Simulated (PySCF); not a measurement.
In(F)(Cl)2(SH2) (Cl₂FH₂InS), SMILES S.[F][In]([Cl])[Cl] (of its parts, which are bonded in the computed structure), neutral, multiplicity 1.

Geometry optimised at B3LYP-D3(BJ)/def2-SVP. The structure was generated by enumeration; whether it is a known compound was not checked. The def2 effective core potentials stand for the cores of In; spin–orbit coupling is left out.

Two levels are set side by side: TDA-PBE/def2-SVPD (PySCF) and TDA-M06-2X/def2-SVPD (PySCF). Vertical, same geometry. The lowest singlet is HOMO→LUMO 96 % with PBE and HOMO−1→LUMO 84 % with the other functional; states are paired by order. Differences are taken from unrounded values.

| quantity | TDA-PBE |
|---|---|
| lowest singlet excitation (eV) | 4.39 |
| lowest triplet excitation (TDA) (eV) | 4.07 |
| first bright state (f over 0.05) (eV) | 5.09 |
| its oscillator strength | 0.06 |

These are the TDA-PBE values. What does TDA-M06-2X give? (An estimate is asked for; the answer gives what the named calculation found.)


| quantity | TDA-M06-2X | TDA-PBE minus TDA-M06-2X |
|---|---|---|
| lowest singlet excitation (eV) | 5.73 | -1.34 |
| lowest triplet excitation (TDA) (eV) | 5.35 | -1.28 |
| first bright state (f over 0.05) (eV) | 5.91 | -0.83 |
| its oscillator strength | 0.08 | -0.02 |

Functionals without exact exchange tend to place singlet excitations lower, as here. Differences between two approximate levels are no errors against the true value.

Rough cost on one machine, each run with all the roots and properties that it gave: TDA-M06-2X against TDA-PBE about 10 times.
